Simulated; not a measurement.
The numbers below are computed, except where a source is named.
All-electron atom: Cn in [Rn] 5f14 6d10 7s1.5 7p0.5 (fractional occupations, a model configuration).

Level of theory: Dirac Kohn-Sham, PBEsol, spin-unpolarised, spherical densities, finite nucleus; open shells fill j = l - 1/2 first; Fermi nuclear charge, rms radius 6.07 fm (estimated from 0.836 A^(1/3) + 0.57 fm) (a radial shooting solver on a logarithmic mesh with Libxc functionals).

Energy parts (eV):
| part | energy |
|---|---|
| total | -1288327.99 |
| kinetic | 1838067.41 |
| electron-nucleus | -3567497.32 |
| Hartree | 459944.19 |
| exchange-correlation | -18842.28 |

Orbitals (lengths in bohr, moments of r in powers of bohr; r(max) is where P^2 peaks):
orbital  occ.  eigenvalue (eV)       <r>   <1/r>       <r^4>    r(max)
1s1/2       2        -191277.3  0.009829   185.8   6.260e-08  0.005283
2s1/2       2        -38851.89   0.04029   49.79   7.498e-06   0.03465
2p1/2       2        -37894.72   0.03122   50.56   3.888e-06   0.02256
2p3/2       4        -27059.90   0.04461   28.75  0.00001173   0.03458
3s1/2       2        -10399.16    0.1068   17.43   0.0002706   0.09981
3p1/2       2        -9919.790   0.09864   17.52   0.0002173   0.09066
3p3/2       4        -7302.008    0.1225   11.71   0.0004810    0.1139
3d3/2       4        -6538.347    0.1044   11.62   0.0002892   0.08610
3d5/2       6        -6090.760    0.1109   10.75   0.0003534   0.09179
4s1/2       2        -2962.149    0.2293   7.408    0.005088    0.2212
4p1/2       2        -2725.598    0.2246   7.347    0.004883    0.2152
4p3/2       4        -1980.398    0.2682   5.374    0.009664    0.2578
4d3/2       4        -1609.434    0.2595   5.207    0.009150    0.2438
4d5/2       6        -1489.026    0.2711   4.899     0.01078    0.2548
4f5/2       6        -1002.037    0.2504   4.686    0.008823    0.2082
4f7/2       8        -966.6353    0.2558   4.571    0.009519    0.2128
5s1/2       2        -763.1664    0.4538   3.421     0.07386    0.4406
5p1/2       2        -657.0885    0.4609   3.323     0.08043    0.4443
5p3/2       4        -443.7638    0.5467   2.557      0.1584    0.5245
5d3/2       4        -288.5647    0.5783   2.354      0.2103    0.5421
5d5/2       6        -258.3726    0.6041   2.226      0.2503    0.5648
6s1/2       2        -135.2025    0.9307   1.514       1.307    0.8749
6p1/2       2         -97.0921    0.9936   1.402       1.754    0.9182
5f5/2       6         -75.7511    0.7032   1.851      0.5547    0.6083
5f7/2       8         -69.4319    0.7203   1.802      0.6144    0.6208
6p3/2       4         -53.1888     1.232   1.069       4.256     1.114
6d3/2       4         -10.8135     1.659  0.7877       18.34     1.346
7s1/2     1.5          -9.8465     2.441  0.5269       72.77     2.070
6d5/2       6          -7.6039     1.814  0.7192       28.13     1.434
7p1/2     0.5          -3.0807     3.256  0.3954       289.3     2.525
7p3/2       0          -0.7797     5.214  0.2471        2318     3.701

The highest occupied level is 7p1/2 at -3.081 eV. The electron density at the nucleus is 3.493e+07 e/bohr^3. The density falls to 0.001 e/bohr^3 at r = 4.39 bohr.

Time and hardware: the calculation behind this needed 0.24 s of wall time on one thread (processor not recorded).
